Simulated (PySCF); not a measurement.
C₆H₁₃N.
Bonds: C1–C2 (double), C2–C3, C3–C4, C4–N5, N5–C6, C6–C7. Hydrogens: H8, H9 on C1; H10 on C2; H11, H12 on C3; H13, H14 on C4; H15 on N5; H16, H17 on C6; H18, H19, H20 on C7.

The same species was optimised twice, with GFN2-xTB and with PBE0-D3(BJ)/def2-SVP (PySCF), and the same property calculations (PySCF, gas phase) were run on both structures.

```tsv
coordinate	GFN2-xTB	PBE0-D3(BJ)/def2-SVP	change
C1=C2 (Å)	1.320	1.335	+0.015
C4–N5 (Å)	1.448	1.440	-0.008
N5–C6 (Å)	1.449	1.442	-0.007
C6–C7 (Å)	1.522	1.516	-0.006
C3–C4 (Å)	1.531	1.526	-0.005
C2–C3 (Å)	1.495	1.496	+0.001
C2–C3–C4 (°)	111.2	112.3	+1.1
C4–N5–C6 (°)	113.7	114.8	+1.1
N5–C6–C7 (°)	110.4	111.4	+1.0
C3–C4–N5 (°)	110.0	110.9	+0.9
C1–C2–C3 (°)	124.6	125.5	+0.9
C1–C2–C3–C4 (°)	116	115	-1
C2–C3–C4–N5 (°)	-69	-65	+4
C3–C4–N5–C6 (°)	176	173	-3
C4–N5–C6–C7 (°)	-179	-179	0
```

Rotational constants: A = 4884, B = 1223, C = 1046 MHz (GFN2-xTB) against A = 4764, B = 1231, C = 1045 MHz (PBE0-D3(BJ)/def2-SVP). Point groups within 0.08 Å: C1 and C1.

On the GFN2-xTB structure: lowest singlet, TDDFT (eV) 5.55 [PBE0/def2-SVPD]; isotropic polarisability (au) 84.3 [PBE0/def2-SVPD]; HOMO (eV) -6.37 [PBE0/def2-SVPD]; LUMO (eV) 0.23 [PBE0/def2-SVPD]; dipole (D) 0.84 [PBE0/def2-SVPD].

What do these properties become on the PBE0-D3(BJ)/def2-SVP structure?

| property | level | on GFN2-xTB | on PBE0-D3(BJ)/def2-SVP | change |
| --- | --- | --- | --- | --- |
| lowest singlet, TDDFT (eV) | PBE0/def2-SVPD | 5.55 | 5.41 | -0.14 |
| isotropic polarisability (au) | PBE0/def2-SVPD | 84.3 | 85.8 | +1.5 |
| HOMO (eV) | PBE0/def2-SVPD | -6.37 | -6.33 | +0.04 |
| LUMO (eV) | PBE0/def2-SVPD | 0.23 | 0.13 | -0.10 |
| dipole (D) | PBE0/def2-SVPD | 0.84 | 0.79 | -0.05 |
| energy, GFN2-xTB geometry as zero (kcal/mol) | PBE0/def2-SVPD | 0.0 | -1.1 | -1.1 |

The heavy atoms differ by 0.025 Å rms after alignment. Among bonds between heavy atoms C1=C2 changes most (+0.015 Å). Changes are differences of the printed values. Neither structure is proved a minimum here.

The values belong to the conformer `[CH2:1]=[CH:2][CH2:3][CH2:4][NH:5][CH2:6][CH3:7]`: C1–C2–C3–C4 115°, C2–C3–C4–N5 -65°, C3–C4–N5–C6 173°, C4–N5–C6–C7 -179°.

Wall time of the runs with 20 atoms in the input: TDDFT PBE0/def2-SVPD (2 runs), 59 to 81 s each; PBE0-D3(BJ)/def2-SVP geometry optimisation, 1.8 min. They ran on one thread of Intel Xeon Platinum 8488C (where recorded). This isn't a like-for-like benchmark. Some hosts were shared, so the times are rough.
